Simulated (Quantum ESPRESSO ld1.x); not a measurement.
The numbers below are computed, except where a source is named.
All-electron atom: the mendelevium ion Md46+ in [Kr] 4d10 4f9 (the NIST ground configuration).

Level of theory: Dirac Kohn-Sham, relativistic LDA (MacDonald-Vosko exchange, VWN5 correlation), spin-unpolarised, spherical densities, point nucleus; open shells fill j = l - 1/2 first (ld1.x of Quantum ESPRESSO 7.5).

Energy parts (eV):
total: -937563
kinetic: 1227752
electron-nucleus: -2383857
Hartree: 228794
exchange-correlation: -10252

Orbitals (lengths in bohr, moments of r in powers of bohr; r(max) is where P^2 peaks):
| orbital | occ. | eigenvalue (eV) | <r^4> | <1/r> | r(max) |
|---|---|---|---|---|---|
| 1s1/2 | 2 | -146970.632 | 1.184e-07 | 147.2 | 0.006788 |
| 2s1/2 | 2 | -30048.857 | 0.00001524 | 38.02 | 0.04195 |
| 2p1/2 | 2 | -29109.443 | 8.476e-06 | 37.76 | 0.02908 |
| 2p3/2 | 4 | -23042.061 | 0.00001899 | 25.33 | 0.03923 |
| 3s1/2 | 2 | -9201.933 | 0.0005332 | 13.69 | 0.1189 |
| 3p1/2 | 2 | -8782.593 | 0.0004441 | 13.54 | 0.1095 |
| 3p3/2 | 4 | -7336.334 | 0.0007903 | 10.23 | 0.1292 |
| 3d3/2 | 4 | -6712.416 | 0.0004838 | 10.13 | 0.09843 |
| 3d5/2 | 6 | -6434.412 | 0.0005661 | 9.539 | 0.1035 |
| 4s1/2 | 2 | -3732.032 | 0.009275 | 6.061 | 0.2598 |
| 4p1/2 | 2 | -3539.592 | 0.009066 | 5.946 | 0.2546 |
| 4p3/2 | 4 | -3112.150 | 0.01445 | 4.813 | 0.2895 |
| 4d3/2 | 4 | -2820.398 | 0.01342 | 4.673 | 0.2740 |
| 4d5/2 | 6 | -2741.088 | 0.01508 | 4.466 | 0.2832 |
| 4f5/2 | 6 | -2368.026 | 0.01145 | 4.272 | 0.2306 |
| 4f7/2 | 3 | -2344.127 | 0.01205 | 4.195 | 0.2343 |

The highest occupied level is 4f7/2 at -2344.1 eV. For comparison, the ionisation energy in NIST's Atomic Spectra Database is 2290 eV (theoretical). In exact Kohn-Sham theory the highest level is minus the ionisation energy, but local and semilocal functionals leave it too shallow, through self-interaction and a potential that decays too fast; potentials with the right tail come closer.

Beside tabulated values, note that spin-unpolarised runs miss the spin-polarisation part of the exchange energy of open shells.

Timing: the run behind this needed 0.74 s of wall time on one thread of Intel Xeon at 2.6 GHz. The host was shared, so the time is rough.
